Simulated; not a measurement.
Starting geometry of a relaxation: [TeH3]+, start shape: T-shaped.

```xyz
4

Te    -0.4341     0.0000     0.0000
H     -0.4341     0.0000     1.7365
H     -0.4341     0.0000    -1.7365
H      1.3024     0.0000     0.0000
```
Charge +1, spin multiplicity 1.

Level of theory: frozen-core CCSD(T)/def2-TZVP with def2 ECPs, restricted.

After 7 energy evaluations the energy has fallen by 32.0 kcal/mol and the intended bonds are there, in a shape that is trigonal planar. The end point (D3h): first-order saddle, 1175i cm⁻¹. The lowest imaginary mode moves mainly H2, H3, H4.
Pushed off the saddle, the structure relaxes by a further 45.8 kcal/mol and now the bonds are those of the previous point, in a shape that is pyramidal, angles summing to 275° (now against before: sorted bond angles differing by up to 28°). The end point (C3v): minimum.

Final distances Te1–H2 1.658 Å, Te1–H3 1.658 Å, Te1–H4 1.658 Å; angles at Te1 92, 92, 92°.

Frozen orbitals beyond the core potentials: 4. Bonds are judged by distance (1.2 times the sum of covalent radii, 1.32 for bridging hydrogen, 1.5 where pieces are held stiffly; atoms across a flat four-ring of two O, N, S or halogen bridges, and doubly bridged s-block atoms, are not joined).
